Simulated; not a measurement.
Reactions of CH$_{8}$Al$_{2}$Ge, SMILES `[AlH2][CH]([AlH2])[GeH3]`.

Gas-phase electronic energies from the program, PBE0-D4/def2-TZVP geometries. CCSD(T)/CBS is the MP2 limit (def2-TZVPP, def2-QZVPP) plus CCSD(T) − MP2 in def2-TZVPP, frozen cores. This one scheme is used for every species, atoms too. Open shells (•) are unrestricted, without spin–orbit coupling. Spin–orbit coupling would lower the free atoms: a little for Al, C; clearly for Ge. def2 core potentials past Kr. Bonds to Ge, Sn are less sure, by a few kJ/mol each and by 10 to 20 or more in all where they break to atoms, as the def2 sets lack core-valence functions. Scalar relativity is left out up to krypton. Each species was taken in one conformer, which may not be the lowest.

Order these by ΔE at CCSD(T)/CBS, lowest first. (An estimate is asked.)
A. `[AlH2][CH]([AlH2])[GeH3]` + `C[Si](O)(F)Cl` → `C[Si](F)(Cl)[O][AlH2]` + `[AlH2][CH2][GeH3]`
B. `[AlH2][CH]([AlH2])[GeH3]` + `CCN` → `CC[NH][GeH3]` + `[AlH2][CH2][AlH2]`
C. `[AlH2][CH]([AlH2])[GeH3]` + `NC[SiH2]N` → `NC[SiH2][NH][AlH2]` + `[AlH2][CH2][GeH3]`
D. `[AlH2][CH]([AlH2])[GeH3]` + `N[SiH3]` → `[SiH3][NH][GeH3]` + `[AlH2][CH2][AlH2]`
E. `[AlH2][CH]([AlH2])[GeH3]` → 2 Al• + C• + Ge• + 8 H•
F. `[AlH2][CH]([AlH2])[GeH3]` + `[SH][SnH3]` → `[AlH2][S][SnH3]` + `[AlH2][CH2][GeH3]`
G. `[AlH2][CH]([AlH2])[GeH3]` + `C1N[SiH2]1` → `[AlH2][N]1C[SiH2]1` + `[AlH2][CH2][GeH3]`

A (-1.35 eV), F (-1.00 eV), G (-0.84 eV), C (-0.73 eV), D (-0.01 eV), B (+0.09 eV), E (+35.28 eV).

Largest T1 diagnostic: 0.018, for Al•.

Wall times of runs on species here (6 to 14 atoms): PBE0-D4/def2-TZVPP single point (15 runs), 0.6 to 6 s each on 2 to 4 threads; PBE0-D4/def2-TZVP vibrational analysis (12 runs), 15 s to 2.3 min each on 2 to 4 threads, plus one NVIDIA H100 GPU for one of the runs. They ran on various AMD EPYC, Arm Neoverse and Intel Xeon processors (where recorded). Some hosts and some GPUs were shared with other jobs. The program was a development build.
